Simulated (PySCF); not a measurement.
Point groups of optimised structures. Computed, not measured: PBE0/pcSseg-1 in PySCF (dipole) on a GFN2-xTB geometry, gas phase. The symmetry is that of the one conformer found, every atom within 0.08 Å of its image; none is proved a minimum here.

**Question.** Point group, rotor type and polarity of `[OH:1][c:2]1[cH:3][cH:4][cH:5][c:6]([SiH2:7][SiH2:8][SH:9])[cH:10]1` with H–O1–C2–C3 0°, C5–C6–Si7–Si8 51°, C6–Si7–Si8–S9 172°, Si7–Si8–S9–H 51°?

**Answer.** C1; near-prolate asymmetric top; symmetry number 1; this conformer is chiral (no improper operation); dipole 3.70 D.

**Question.** What symmetry has `[CH:1]#[C:2][CH:3]([F:4])[F:5]`?

**Answer.** Cs; asymmetric top; symmetry number 1; 2 operations, which sort the 7 atoms into 6 sets; dipole 2.26 D, in the ac plane, which is the mirror; A, B, C = 10036, 3978, 3036 MHz; heavy atoms equivalent by symmetry: F4/F5.

**Question.** Point group, rotor type and polarity of `[O:1]=[CH:2][c:3]1[cH:4][cH:5][cH:6][cH:7][c:8]1[SH:9]` with O1–C2–C3–C4 180°, C7–C8–S9–H 180°?

**Answer.** Cs; asymmetric top; symmetry number 1; 2 operations, which sort the 15 atoms into 15 sets; dipole 3.30 D, in the ab plane, which is the mirror; heavy atoms equivalent by symmetry: none.

**Question.** What symmetry has `C=C1CC[C@H]1C#N`?

**Answer.** C1; asymmetric top; symmetry number 1; this conformer is chiral (no improper operation); dipole 4.20 D; A, B, C = 4237, 2418, 1718 MHz.

**Question.** What symmetry has `[CH3:1][c:2]1[cH:3][cH:4][n:5][cH:6][cH:7]1` with H–C1–C2–C3 30° (nearest H)?

**Answer.** Cs; asymmetric top; symmetry number 1; 2 operations, which sort the 14 atoms into 9 sets; dipole 2.75 D, in the ac plane, which is the mirror.

Timing: 5 timed runs behind this (PBE0/pcSseg-1 NMR shielding; inputs of 7 to 20 atoms) took 7.6 s to 1.7 min of wall time each (median 23 s), on one thread of Arm Neoverse N1 (where recorded). Some hosts were shared with other jobs, which can slow a run.
